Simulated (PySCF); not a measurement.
Two-component Hartree-Fock for Pu⁵⁷⁺ (plutonium, charge +57)

Start: [Kr] 4d1; 4d3/2 filled at m_j = +3/2. Calculated with PySCF 2.14 in an even-tempered Gaussian basis (16 s from 9.6 bohr⁻², ratio 2.8; 14 p from 12 bohr⁻², ratio 2.8; 9 d from 12 bohr⁻², ratio 2.8; 3 f from 44 bohr⁻², ratio 3): generalised Hartree-Fock with the X2C-1e Hamiltonian and a Gaussian nucleus; one run each with spin-orbit coupling (SO) switched off, then screened by Boettger's factors.

```json
{"spinor shell": "1s1/2", "electrons": "2", "ε, spin-free (eV)": "-125825.9", "ε, screened SO (eV)": "-125732.8", "weight of nominal j (screened SO)": "1.000", "rms radius, screened SO (bohr)": "0.0148"}
{"spinor shell": "2s1/2", "electrons": "2", "ε, spin-free (eV)": "-26523.6", "ε, screened SO (eV)": "-26492.5", "weight of nominal j (screened SO)": "1.000", "rms radius, screened SO (bohr)": "0.0598"}
{"spinor shell": "2p1/2", "electrons": "2", "ε, spin-free (eV)": "-22503.7", "ε, screened SO (eV)": "-25663.9", "weight of nominal j (screened SO)": "1.000", "rms radius, screened SO (bohr)": "0.0500"}
{"spinor shell": "2p3/2", "electrons": "4", "ε, spin-free (eV)": "-22503.7", "ε, screened SO (eV)": "-21394.0", "weight of nominal j (screened SO)": "1.000", "rms radius, screened SO (bohr)": "0.0598"}
{"spinor shell": "3s1/2", "electrons": "2", "ε, spin-free (eV)": "-9109.9", "ε, screened SO (eV)": "-9098.4", "weight of nominal j (screened SO)": "1.000", "rms radius, screened SO (bohr)": "0.151"}
{"spinor shell": "3p1/2", "electrons": "2", "ε, spin-free (eV)": "-7973.2", "ε, screened SO (eV)": "-8733.0", "weight of nominal j (screened SO)": "1.000", "rms radius, screened SO (bohr)": "0.143"}
{"spinor shell": "3p3/2", "electrons": "4", "ε, spin-free (eV)": "-7973.2", "ε, screened SO (eV)": "-7695.3", "weight of nominal j (screened SO)": "1.000", "rms radius, screened SO (bohr)": "0.162"}
{"spinor shell": "3d3/2", "electrons": "4", "ε, spin-free (eV)": "-7019.7", "ε, screened SO (eV)": "-7141.6", "weight of nominal j (screened SO)": "1.000", "rms radius, screened SO (bohr)": "0.139"}
{"spinor shell": "3d5/2", "electrons": "6", "ε, spin-free (eV)": "-7019.7", "ε, screened SO (eV)": "-6929.6", "weight of nominal j (screened SO)": "1.000", "rms radius, screened SO (bohr)": "0.144"}
{"spinor shell": "4s1/2", "electrons": "2", "ε, spin-free (eV)": "-4256.6", "ε, screened SO (eV)": "-4252.4", "weight of nominal j (screened SO)": "1.000", "rms radius, screened SO (bohr)": "0.317"}
{"spinor shell": "4p1/2", "electrons": "2", "ε, spin-free (eV)": "-3841.8", "ε, screened SO (eV)": "-4096.2", "weight of nominal j (screened SO)": "1.000", "rms radius, screened SO (bohr)": "0.308"}
{"spinor shell": "4p3/2", "electrons": "4", "ε, spin-free (eV)": "-3841.8", "ε, screened SO (eV)": "-3747.5", "weight of nominal j (screened SO)": "1.000", "rms radius, screened SO (bohr)": "0.337"}
{"spinor shell": "4d3/2", "electrons": "1", "ε, spin-free (eV)": "-3486.9", "ε, screened SO (eV)": "-3527.5", "weight of nominal j (screened SO)": "1.000", "rms radius, screened SO (bohr)": "0.319"}
```

| quantity | spin-free | screened SO |
| --- | --- | --- |
| E (hartree) | -26969.76652 | -27070.12710 |
| M_J | 3/2 | 3/2 |
| ⟨J²⟩ | 3.750 | 3.750 |
| ⟨L²⟩ | 6.001 | 6.244 |
| ⟨S²⟩ | 0.750 | 0.993 |

Each row is a mean over spinors that exchange with the open shell spreads.

Breit and QED terms are absent; they matter most for the inner s and p1/2 levels.

Densities and radii are taken from the X2C orbitals without a picture-change correction, which distorts them close to the nucleus.

Without spin-orbit coupling the j labels of p, d and f shells carry no meaning; the spin-free column gives the mean over the occupied spinors of each nl shell.
